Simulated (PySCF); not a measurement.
From one molecule to another.

First species: C5H6Cl2.
InChI=1S/C5H6Cl2/c1-3-4(2)5(6)7/h5H,1H2,2H3

Second species: C3H6Si.
Atom-mapped SMILES: `[SiH3:1][CH:2]1[CH:3]=[CH:4]1` (hydrogens: H5, H6, H7 on Si1; H8 on C2; H9 on C3; H10 on C4)

Levels: B3LYP/def2-SVPD for dipole moment, HOMO energy, LUMO energy, HOMO–LUMO gap, static isotropic polarisability and electronic spatial extent ⟨r²⟩ about the centre of nuclear charge; TDDFT B3LYP/def2-SVPD for lowest singlet excitation; TDA B3LYP/def2-SVPD for lowest triplet excitation (Tamm–Dancoff); GFN2-xTB for rotational constant A and rotational constant C. Geometries: GFN2-xTB. All species are isolated and taken at one optimised geometry, non-relativistic unless stated. Electronic properties by PySCF.

The conformers computed, where there is a choice (atom-mapped SMILES and torsion angles):
- `[CH2:1]=[C:2]=[C:3]([CH3:4])[CH:5]([Cl:6])[Cl:7]`: C2–C3–C5–Cl6 -118°

| property | column X | column Y |
| --- | --- | --- |
| dipole moment | 1.14 D | 2.27 D |
| HOMO energy | -6.72 eV | -7.50 eV |
| LUMO energy | -0.60 eV | -0.79 eV |
| HOMO–LUMO gap | 6.12 eV | 6.71 eV |
| lowest singlet excitation | 5.41 eV | 5.47 eV |
| lowest triplet excitation (Tamm–Dancoff) | 3.71 eV | 4.43 eV |
| static isotropic polarisability | 60.6 au | 94.3 au |
| electronic spatial extent ⟨r²⟩ about the centre of nuclear charge | 414 bohr² | 1228 bohr² |
| rotational constant A | 17.528 GHz | 2.244 GHz |
| rotational constant C | 3.431 GHz | 1.013 GHz |

Problem. Which column belongs to which species?

Solution. Column X is the second species and column Y the first. The first has 13 atoms and 70 electrons, the second 10 and 38.

Problem. How does each property change from the first species to the second?

Solution. dipole moment -1.13 D; HOMO energy +0.78 eV; LUMO energy +0.19 eV; HOMO–LUMO gap -0.59 eV; lowest singlet excitation -0.06 eV; lowest triplet excitation (Tamm–Dancoff) -0.72 eV; static isotropic polarisability -33.7 au; electronic spatial extent ⟨r²⟩ about the centre of nuclear charge -814 bohr²; rotational constant A +15.284 GHz; rotational constant C +2.418 GHz.

On the first: The vertical singlet–triplet gap S1 − T1 is 1.04 eV (TDDFT singlet less Tamm–Dancoff triplet).

On the second: A dipole of 1.14 D is allowed in Cs, and pure rotational transitions are dipole-allowed. In atomic units the dipole is 0.45 e·bohr (1 au = 2.5417 D).

Time and hardware: of two timed runs behind this (TDDFT B3LYP/def2-SVPD; inputs of 10 to 13 atoms), the shorter took 14 s of wall time and the longer 31 s, on one thread of Arm Neoverse N1 or Arm Neoverse V2. The hosts were shared with other jobs, which can slow a run.
